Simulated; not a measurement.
The same redistribution along the group B, Al, Ga, In.

Program: an electronic-structure code. Geometries: PBE0-D4/def2-TZVP. ΔE: electronic, gas phase. CBS: MP2 limit from def2 TZ/QZ plus the TZ coupled-cluster correction, frozen cores. This one scheme is used for every species. DFT in def2-TZVPP. def2 core potentials past Kr. For Ga, In outer-core shells are correlated without core-valence functions, which leaves a few kJ/mol of doubt a bond. Scalar relativity is left out up to krypton. Each species was taken in one conformer, which may not be the lowest.

| reaction | CCSD(T)/CBS(def2) (eV) |
| --- | --- |
| `NB(N)S` + `C[SiH](N)CS` → `NB(S)S` + `C[SiH](N)CN` | ? |
| `[NH2][Al]([NH2])[SH]` + `C[SiH](N)CS` → `[NH2][Al]([SH])[SH]` + `C[SiH](N)CN` | 0.14 |
| `[NH2][Ga]([NH2])[SH]` + `C[SiH](N)CS` → `[NH2][Ga]([SH])[SH]` + `C[SiH](N)CN` | -0.14 |
| `[NH2][In]([NH2])[SH]` + `C[SiH](N)CS` → `[NH2][In]([SH])[SH]` + `C[SiH](N)CN` | -0.43 |

Problem. Fill in the missing values. (Estimate.)

Solution. Computed: `NB(N)S` + `C[SiH](N)CS` → `NB(S)S` + `C[SiH](N)CN`: +0.66 eV.

Largest T1 diagnostic: 0.014, for `[NH2][In]([NH2])[SH]`.

Wall times of runs on species here (8 to 15 atoms): PBE0-D4/def2-TZVPP single point (10 runs), 1.6 to 4.3 s each; PBE0-D4/def2-TZVP vibrational analysis (8 runs), 61 s to 2.8 min each. They ran on 2 to 4 threads of various AMD EPYC, Arm Neoverse and Intel Xeon processors (where recorded). Some hosts were shared with other jobs. The program was a development build.
